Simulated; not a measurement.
## A barrier at the coupled-cluster level

Start structure (CH5AlOS, singlet), relaxed at PBE0-D4/def2-TZVP:

```json
{"atom": "Al1", "x (Å)": "-0.3222", "y (Å)": "-0.2898", "z (Å)": "-0.1069"}
{"atom": "O2", "x (Å)": "-0.5013", "y (Å)": "-1.5995", "z (Å)": "0.9580"}
{"atom": "S3", "x (Å)": "-1.7062", "y (Å)": "-0.2973", "z (Å)": "-1.7932"}
{"atom": "H4", "x (Å)": "-2.2835", "y (Å)": "-1.4403", "z (Å)": "-1.3825"}
{"atom": "C5", "x (Å)": "0.9910", "y (Å)": "1.1235", "z (Å)": "0.1102"}
{"atom": "H6", "x (Å)": "0.0336", "y (Å)": "-1.7274", "z (Å)": "1.7391"}
{"atom": "H7", "x (Å)": "0.8846", "y (Å)": "1.6191", "z (Å)": "1.0797"}
{"atom": "H8", "x (Å)": "0.8943", "y (Å)": "1.8852", "z (Å)": "-0.6672"}
{"atom": "H9", "x (Å)": "2.0096", "y (Å)": "0.7266", "z (Å)": "0.0629"}
```

The step: CH₅AlOS ([CH3][Al]([OH])[SH]) → CH₃AlS ([CH3][Al][S]) + H₂O (still joined by a long Al–O bond); bonds formed: O2–H4; bonds broken: S3–H4; bonds weakened to dative contacts: Al1–O2. Program: an electronic-structure code. Basis: def2-TZVPP and def2-QZVPP. Cores are frozen in the correlated methods. Extrapolation: Hartree–Fock as exp(−7.88 √X), correlation as X^−2.97. Energies below are by CCSD(T) at an estimated basis limit (MP2 extrapolated from triple and quadruple zeta, plus CCSD(T) − MP2 in triple zeta).

**Question.** What are the electronic barrier and the energy of the step, from the start structure to the end structure? (To be estimated.)

**Answer.** The calculation gives: Barrier 155.5 kJ/mol; step energy 137.5 kJ/mol (uphill); reverse barrier, their difference, 18.0 kJ/mol. Barrier and step energy count from the start structure, the reverse barrier from the end structure.

The saddle point: One imaginary mode of 943i cm⁻¹.
```csv
pair,start (Å),saddle (Å),end (Å)
O2–H4,2.95,1.17,0.99
Al1–O2,1.70,1.87,1.97
S3–H4,1.34,1.80,2.43
```

Zero-point energy (harmonic, PBE0-D4): ZPE is 154.5 kJ/mol at the start and 151.3 kJ/mol at the saddle, so the barrier goes from 155.5 to 152.3 kJ/mol.

No T1 diagnostic of these runs exceeds 0.015.

Labels in which every atom is bracketed show which atoms are joined, not bond orders.

For scale, one of the runs: CCSD(T)/def2-TZVPP, 216 basis functions, launched by `dft run in.yaml --threads 4 --pin off --events-out ev --progress --plain --max-ram 9574MiB`. Time: 55 s of wall clock on 4 CPU threads of an Intel Xeon Platinum 8488C; the host was shared. Peak host memory: 3 GiB.
